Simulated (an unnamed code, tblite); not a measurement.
Removing and adding an electron: `Sc1ccc(-c2ccc(-c3ccc(-c4ccc(-c5ccc(-c6ccc(S)s6)s5)s4)s3)s2)s1`. Total charge 0; singlet. Geometry: PBE-D4/def2-SVP. The unnamed code, gas phase; energy differences of separate SCF runs; the oxidised species was run as a doublet alone; the reduced species was run as a doublet alone.

Cartesian coordinates in Å:
```
S -5.892 9.753 -5.012
C -4.620 8.595 -4.633
C -3.401 8.451 -5.282
C -2.644 7.347 -4.810
C -3.273 6.635 -3.787
C -2.795 5.492 -3.048
C -3.402 4.803 -1.997
C -2.634 3.720 -1.512
C -1.420 3.553 -2.183
C -0.393 2.567 -1.972
C 0.829 2.403 -2.632
C 1.587 1.310 -2.158
C 0.965 0.608 -1.120
C 1.444 -0.548 -0.409
C 2.676 -1.199 -0.536
C 2.816 -2.312 0.321
C 1.698 -2.544 1.128
C 1.478 -3.570 2.112
C 0.393 -3.749 2.976
C 0.523 -4.873 3.822
C 1.708 -5.585 3.625
C 2.161 -6.776 4.303
C 1.426 -7.628 5.131
C 2.196 -8.686 5.680
C 3.525 -8.666 5.274
S 4.756 -9.876 5.621
S 3.820 -7.326 4.187
S 2.660 -4.842 2.356
S 0.456 -1.352 0.796
S -0.584 1.334 -0.740
S -1.245 4.770 -3.434
S -4.846 7.329 -3.444
H -5.890 10.422 -3.820
H -3.072 9.141 -6.070
H -1.646 7.082 -5.188
H -4.383 5.088 -1.592
H -2.949 3.065 -0.688
H 1.155 3.068 -3.443
H 2.567 1.026 -2.562
H 3.455 -0.863 -1.233
H 3.716 -2.941 0.367
H -0.464 -3.062 2.995
H -0.218 -5.156 4.582
H 0.355 -7.483 5.329
H 1.804 -9.454 6.359
H 5.601 -9.075 6.341
```

The xTB rows come from tblite. Single mean-field runs in def2-SVP are fitted with def2-universal-jkfit.

```json
{"level": "GFN1-xTB", "−HOMO (eV)": "10.16", "vertical IE (eV)": "11.54", "−LUMO (eV)": "8.70", "vertical EA (eV)": "7.28", "HOMO–LUMO gap (eV)": "1.45", "IE − EA (eV)": "4.26"}
{"level": "GFN2-xTB", "−HOMO (eV)": "9.76", "vertical IE (eV)": "11.08", "−LUMO (eV)": "8.35", "vertical EA (eV)": "7.03", "HOMO–LUMO gap (eV)": "1.41", "IE − EA (eV)": "4.04"}
{"level": "PBE-D4/def2-SVP", "−HOMO (eV)": "4.49", "vertical IE (eV)": "5.86", "−LUMO (eV)": "2.99", "vertical EA (eV)": "1.70", "HOMO–LUMO gap (eV)": "1.50", "IE − EA (eV)": "4.16"}
{"level": "PBE0-D4/def2-SVP", "−HOMO (eV)": "5.24", "vertical IE (eV)": "6.19", "−LUMO (eV)": "2.52", "vertical EA (eV)": "1.64", "HOMO–LUMO gap (eV)": "2.73", "IE − EA (eV)": "4.55"}
```

 Raw xTB energy differences between charge states are shifted by several eV; the methods need an empirical correction for them. Sets without diffuse functions give affinities that are too small.

Wall times with 46 atoms in the input: PBE-D4/def2-SVP single point in the unnamed code (3 runs), 4.5 to 7 s each on one NVIDIA H100 GPU, with 2 threads; PBE0-D4/def2-SVP single point in the unnamed code (3 runs), 8 to 12 s each on one NVIDIA H100 GPU, with 2 threads. They ran on 2 threads of AMD EPYC 7R13, plus one NVIDIA H100 GPU. The times give a sense of scale, and aren't a controlled comparison. The hosts and some GPUs were shared, so the times are rough. The unnamed code was a development build.
